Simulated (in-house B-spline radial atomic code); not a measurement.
# Solving the quasi-particle equation for 7s up of Mc⁴⁺

Configuration [Rn] 5f14 6d10 7s1, highest spin, start HSE06; correlation leaves out the 4 deepest shells. Computed with a B-spline radial code for spherical atoms: all electrons, scalar-relativistic (spin-free one-electron X2C), finite nucleus, each spin shell either full or empty, empty states to l = 9 with an (l + 1/2)⁻⁴ tail; G0W0 by contour deformation at full frequency.

The configuration is carried over from the isoelectronic series.

RPA overbinds a lone outer s electron by self-correlation, and G0W0 tends to as well.

At the mean-field level ε = -55.285 eV the matrix elements are Σx = -24.356 eV, v_xc = -20.963 eV and Σc(ε) = -1.895 eV, and the slope of the correlation self-energy is dΣc/dω = -0.0456. The quasi-particle energy solves E = ε + Σx − v_xc + Σc(E).

(1) What does the linearised equation give?

(2) How does that compare with the full solution and with static screening?

## Answers

(1) Z = 1/(1 − dΣc/dω) = 1/1.0456 = 0.9564. The first-order shift is Σx − v_xc + Σc(ε) = -24.356 − (-20.963) + (-1.895) = -5.288 eV, so E ≈ ε + Z × shift = -55.285 + 0.9564 × (-5.288) = -60.342 eV.

(2) Solving the equation at full frequency dependence gives E = -60.319 eV, where Σc = -1.641 eV and the weight is 0.945; the linearised value is off by 23 meV. Leaving Z out would give -60.573 eV. Static COHSEX puts -3.855 eV in place of Σc and gives -62.533 eV, 2.21 eV deeper.

Run time: the calculation behind this took 15 s on one thread of Arm Neoverse V1. The host was shared with other jobs.
